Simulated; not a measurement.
Reactions of C2H8AlClSi (`C[CH]([AlH2])[SiH2]Cl`).

Calculated with an electronic-structure code (gas phase, PBE0-D4/def2-TZVP geometries, no zero-point term in ΔE). CCSD(T)/CBS adds triple-zeta CCSD(T) − MP2 to the extrapolated MP2 energy (def2 sets, frozen cores). This one scheme is used for every species. Functionals use def2-TZVPP. For Br outer-core shells are correlated without core-valence functions, which leaves a few kJ/mol of doubt a bond. Scalar relativity is left out up to krypton. One conformer a species, not always the lowest. Close contacts that the SMILES don't draw, and that count in the energies: Cl···Al 2.56 Å in `C[CH]([AlH2])[SiH2]Cl`.

```json
{"reaction": "`C[CH]([AlH2])[SiH2]Cl` + HBr → `Cl[SiH2]Br` + `C[CH2][AlH2]`", "CCSD(T)/CBS(def2) (kJ/mol)": "?"}
{"reaction": "`C[CH]([AlH2])[SiH2]Cl` + `CN[SiH2]F` → `CN([SiH2]F)[SiH2]Cl` + `C[CH2][AlH2]`", "CCSD(T)/CBS(def2) (kJ/mol)": "-30"}
{"reaction": "`C[CH]([AlH2])[SiH2]Cl` + `F[Si](S)(Cl)Cl` → `F[Si](Cl)(Cl)S[SiH2]Cl` + `C[CH2][AlH2]`", "CCSD(T)/CBS(def2) (kJ/mol)": "-28"}
{"reaction": "`C[CH]([AlH2])[SiH2]Cl` + `C[SiH](N)Cl` → `C[SiH](Cl)N[SiH2]Cl` + `C[CH2][AlH2]`", "CCSD(T)/CBS(def2) (kJ/mol)": "-33"}
{"reaction": "`C[CH]([AlH2])[SiH2]Cl` + `C[SiH2]O` → `C[SiH2]O[SiH2]Cl` + `C[CH2][AlH2]`", "CCSD(T)/CBS(def2) (kJ/mol)": "-88"}
{"reaction": "`C[CH]([AlH2])[SiH2]Cl` + `CC[SiH3]` → `[AlH2][CH2][SiH3]` + `CC(C)[SiH2]Cl`", "CCSD(T)/CBS(def2) (kJ/mol)": "?"}
{"reaction": "`C[CH]([AlH2])[SiH2]Cl` + `CN[SiH2]Cl` → `CN([SiH2]Cl)[SiH2]Cl` + `C[CH2][AlH2]`", "CCSD(T)/CBS(def2) (kJ/mol)": "-30"}
```

Fill in the missing values. (Estimate.)

Computed: `C[CH]([AlH2])[SiH2]Cl` + HBr → `Cl[SiH2]Br` + `C[CH2][AlH2]`: -56.3 kJ/mol; `C[CH]([AlH2])[SiH2]Cl` + `CC[SiH3]` → `[AlH2][CH2][SiH3]` + `CC(C)[SiH2]Cl`: -0.2 kJ/mol.

Largest T1 diagnostic: 0.011, for `CN([SiH2]F)[SiH2]Cl`.

Wall times of runs on species here (2 to 14 atoms): PBE0-D4/def2-TZVPP single point (17 runs), 0.5 to 9 s each on 2 to 4 threads, plus one NVIDIA H100 GPU for 4 of the runs; PBE0-D4/def2-TZVP vibrational analysis (11 runs), 3.5 s to 5.6 min each on 2 to 4 threads, plus one NVIDIA H100 GPU for one of the runs. They ran on various AMD EPYC, Arm Neoverse and Intel Xeon processors (where recorded). Some hosts and some GPUs were shared, so the times are rough. The program was a development build.
